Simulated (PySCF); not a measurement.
BaF$_{2}$, charge -1, doublet, at a GFN2-xTB geometry (such geometries of metal compounds can be far from the true shape) (a state made from the parent by changing its charge; the spin is typed, not shown lowest) (core potentials on Ba); PySCF with PBE/def2-SVP, IEF-PCM(acetonitrile).

Input for PySCF:
```python
from pyscf import gto, scf, dft, solvent

mol = gto.Mole()
mol.atom = '''
    Ba    0.11699394    0.01649345   -0.01838956
    F    -0.76452642    1.37537920   -1.21145875
    F     0.03656412   -1.47800508    1.32588270
'''
mol.basis = 'def2-svp'
mol.ecp = {'Ba': 'def2-svp'}
mol.charge = -1
mol.spin = 1
mol.verbose = 4
mol.build()

mf = dft.UKS(mol)
mf.xc = 'pbe'
mf = mf.PCM()
mf.with_solvent.method = 'IEF-PCM'
mf.with_solvent.eps = 35.688
mf.kernel()
```

What the program printed (banner, timings and long lists left out):

```
PySCF version 2.14.0

[INPUT] verbose = 4
[INPUT] num. atoms = 3
[INPUT] num. electrons = 29
[INPUT] charge = -1
[INPUT] spin (= nelec alpha-beta = 2S) = 1
[INPUT] symmetry False subgroup None
[INPUT] Mole.unit = angstrom
[INPUT] Symbol           X                Y                Z      unit          X                Y                Z       unit  Magmom
[INPUT]  1 Ba     0.116993940000   0.016493450000  -0.018389560000 AA    0.221086504834   0.031168103349  -0.034751231951 Bohr   0.0
[INPUT]  2 F     -0.764526420000   1.375379200000  -1.211458750000 AA   -1.444745548794   2.599090005423  -2.289325248708 Bohr   0.0
[INPUT]  3 F      0.036564120000  -1.478005080000   1.325882700000 AA    0.069096172786  -2.793024811916   2.505555176299 Bohr   0.0

nuclear repulsion = 58.3346186006975
number of shells = 21
number of NR pGTOs = 97
number of NR cGTOs = 51
basis = def2-svp
ecp = {'Ba': 'def2-svp'}

******** <class 'pyscf.solvent._attach_solvent.PCMUKS'> ********
method = PCMUKS
initial guess = minao
damping factor = 0
level_shift factor = 0
DIIS = <class 'pyscf.scf.diis.CDIIS'>
diis_start_cycle = 1
diis_space = 8
diis_damp = 0
SCF conv_tol = 1e-09
SCF conv_tol_grad = None
SCF max_cycles = 50
direct_scf = True
direct_scf_tol = 1e-13
number electrons alpha = 15  beta = 14
XC library pyscf.dft.libxc version 7.1.2
    S. Lehtola, C. Steigemann, M. J. T. Oliveira, and M. A. L. Marques,  SoftwareX 7, 1–5 (2018)
XC functionals = pbe
    J. P. Perdew, K. Burke, and M. Ernzerhof,  Phys. Rev. Lett. 77, 3865 (1996)
    J. P. Perdew, K. Burke, and M. Ernzerhof,  Phys. Rev. Lett. 78, 1396 (1997)
    J. P. Perdew, K. Burke, and M. Ernzerhof,  Phys. Rev. Lett. 77, 3865 (1996)
    J. P. Perdew, K. Burke, and M. Ernzerhof,  Phys. Rev. Lett. 78, 1396 (1997)
radial grids:
    Treutler-Ahlrichs [JCP 102, 346 (1995); DOI:10.1063/1.469408] (M4) radial grids

becke partition: Becke, JCP 88, 2547 (1988); DOI:10.1063/1.454033
pruning grids: <function nwchem_prune>
grids dens level: 3
symmetrized grids: False
atomic radii adjust function: <function treutler_atomic_radii_adjust>
small_rho_cutoff = 0
******** <class 'pyscf.solvent.pcm.PCM'> (In testing) ********

WARN: PCM is an experimental feature. It is still in testing.
Features and APIs may be changed in the future.

lebedev_order = 29 (302 grids per sphere)
eps = 35.688
frozen = False
Set gradient conv threshold to 3.16228e-05
tot grids = 52448
PCM E_diel = -0.0370787102718423
Solvent Energy = -0.0370787102718423
init E= -214.844167350362

PCM E_diel = -0.0987017657632409
Solvent Energy = -0.0987017657632409
cycle= 1 E= -224.653558270927  delta_E= -9.81  |g|= 0.844  |ddm|= 2.06
PCM E_diel = -0.0891546626546327
Solvent Energy = -0.0891546626546327
cycle= 2 E= -220.538496456289  delta_E= 4.12  |g|= 3.15  |ddm|= 3.64
PCM E_diel = -0.080098850030463
Solvent Energy = -0.080098850030463
cycle= 3 E= -224.959816167931  delta_E= -4.42  |g|= 0.115  |ddm|= 3.02
PCM E_diel = -0.0749628656034302
Solvent Energy = -0.0749628656034302
cycle= 4 E= -224.967039249879  delta_E= -0.00722  |g|= 0.073  |ddm|= 0.31
PCM E_diel = -0.0743982224276274
Solvent Energy = -0.0743982224276274
cycle= 5 E= -224.969372544076  delta_E= -0.00233  |g|= 0.0127  |ddm|= 0.169
PCM E_diel = -0.0741590073383538
Solvent Energy = -0.0741590073383538
cycle= 6 E= -224.969625977624  delta_E= -0.000253  |g|= 0.00269  |ddm|= 0.0573
PCM E_diel = -0.0738547800543509
Solvent Energy = -0.0738547800543509
cycle= 7 E= -224.96982497799  delta_E= -0.000199  |g|= 0.00244  |ddm|= 0.0681
PCM E_diel = -0.0737539254518346
Solvent Energy = -0.0737539254518346
cycle= 8 E= -224.969952736688  delta_E= -0.000128  |g|= 0.00214  |ddm|= 0.0493
PCM E_diel = -0.0738319156946423
Solvent Energy = -0.0738319156946423
cycle= 9 E= -224.970144286627  delta_E= -0.000192  |g|= 0.00162  |ddm|= 0.0884
PCM E_diel = -0.0757017555822683
Solvent Energy = -0.0757017555822683
cycle= 10 E= -224.970311764323  delta_E= -0.000167  |g|= 0.00143  |ddm|= 0.234
PCM E_diel = -0.0747021988468702
Solvent Energy = -0.0747021988468702
cycle= 11 E= -224.970322109361  delta_E= -1.03e-05  |g|= 0.000589  |ddm|= 0.105
PCM E_diel = -0.0753197955768808
Solvent Energy = -0.0753197955768808
cycle= 12 E= -224.970339944667  delta_E= -1.78e-05  |g|= 0.000219  |ddm|= 0.0614
PCM E_diel = -0.0751533315300509
Solvent Energy = -0.0751533315300509
cycle= 13 E= -224.970340436278  delta_E= -4.92e-07  |g|= 9.44e-05  |ddm|= 0.0169
PCM E_diel = -0.0752370003354496
Solvent Energy = -0.0752370003354496
cycle= 14 E= -224.970340737789  delta_E= -3.02e-07  |g|= 3e-05  |ddm|= 0.0085
PCM E_diel = -0.0752156191531209
Solvent Energy = -0.0752156191531209
cycle= 15 E= -224.970340762672  delta_E= -2.49e-08  |g|= 5.65e-06  |ddm|= 0.00221
PCM E_diel = -0.0752188868601879
Solvent Energy = -0.0752188868601879
cycle= 16 E= -224.970340763634  delta_E= -9.62e-10  |g|= 9.45e-07  |ddm|= 0.000331
PCM E_diel = -0.0752188965204364
Solvent Energy = -0.0752188965204364
Extra cycle  E= -224.970340763642  delta_E= -7.62e-12  |g|= 1.95e-06  |ddm|= 1.37e-05
converged SCF energy = -224.970340763642  <S^2> = 0.75018659  2S+1 = 2.0001866
```
